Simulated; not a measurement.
Values are calculated unless marked as measured or tabulated.
Problem. The table gives one normalised radial function P(r) = r R(r) of No6+ in [Rn] 5f10 (r in bohr). Level of theory: scalar-relativistic Kohn-Sham, r2SCAN, spin-polarised, spherical densities, finite nucleus; open shells are filled with parallel spins first (spin-orbit coupling, left out, can overturn this in heavy ions); meta-GGA in the generalised Kohn-Sham scheme; Fermi nuclear charge, rms radius 5.9 fm (estimated from 0.836 A^(1/3) + 0.57 fm) (a radial shooting solver on a logarithmic mesh with Libxc functionals).

r           P
0.00117    0.0000
0.00156    0.0000
0.002081   0.0000
0.002775   0.0000
0.003701   0.0000
0.004976   0.0000
0.006637   0.0001
0.008852   0.0002
0.01181    0.0005
0.01575    0.0015
0.021      0.0039
0.02801    0.0102
0.03736    0.0253
0.04983    0.0588
0.06646    0.1260
0.08864    0.2431
0.1182     0.4087
0.1577     0.5722
0.2103     0.6159
0.2805     0.4003
0.3741    -0.1041
0.503     -0.7277
0.6709    -1.1098
0.8948    -1.0928
1.193     -0.7906
1.592     -0.4290
2.123     -0.1664
2.832     -0.0415
3.777     -0.0057

Which n and l does it have? It may be an empty orbital.

Solution. n = 5, l = 3: the number of nodes gives n - l - 1 = 1, the rise at small r (about r^(l+1), flatter next to the nucleus through relativity) gives l, and the extent must fit the shell. The curve is that of 5f up; the table hardly tells the two spins apart. 5f up: eigenvalue -94.273 eV, 1 radial node at r = 0.356 bohr, <r> = 0.917 bohr, 90 % of the charge inside 1.40 bohr.

The calculation behind this took 0.39 s of wall time on one thread (processor not recorded).
